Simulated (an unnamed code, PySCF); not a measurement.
The pair A = NH3 (SMILES N) (first 4 atoms), B = CH2O (SMILES C=O); geometry from B3LYP-D3(BJ)/def2-TZVP.
(charge 0, multiplicity 1):
```xyz
8

N     -0.0569     0.1645     0.1511
H     -0.8000    -0.0116    -0.5152
H      0.8146     0.1683    -0.3662
H     -0.0285    -0.6229     0.7931
C     -0.3497     0.1254     3.3663
O     -0.1921    -1.0232     3.0434
H     -0.4792     0.4104     4.4281
H     -0.3706     0.9347     2.6163
```

Rows in 6-31G* carry no dispersion term and start afresh at each structure (6-31G* with six Cartesian d functions). MP2/6-31G* freezes PySCF's default core.

Programs: unnamed code (Gaussian orbitals); PySCF for 6-31G* rows. Values without a source in brackets are computed.

Total energies (hartree), monomers frozen at their geometry in the pair:

```
structure              PBE/def2-TZVPPD  B3LYP/def2-TZVPPD    MP2/6-31G*
---------------------  ---------------  -----------------  ------------
AB                        -170.9385412       -171.1503890  -170.5293926
A in the pair's basis      -56.5127688        -56.5903836   -56.3558846
B in the pair's basis     -114.4208986       -114.5559127  -114.1692353
A                          -56.5126378        -56.5902769   -56.3541284
B                         -114.4208630       -114.5558774  -114.1671029
```

Problem. Work out the interaction energy without and with the counterpoise correction, and the superposition error, for each level.

Solution. 
E(AB) − E(A) − E(B), times 627.509 kcal/mol, with the monomers in their own basis and then in the pair's basis:
- PBE/def2-TZVPPD: -3.16 uncorrected, -3.06 corrected; the monomers gain 0.10 kcal/mol from borrowed functions
- B3LYP/def2-TZVPPD: -2.66 uncorrected, -2.57 corrected; the monomers gain 0.09 kcal/mol from borrowed functions
- MP2/6-31G*: -5.12 uncorrected, -2.68 corrected; the monomers gain 2.44 kcal/mol from borrowed functions

The unnamed code is a first-principles code.
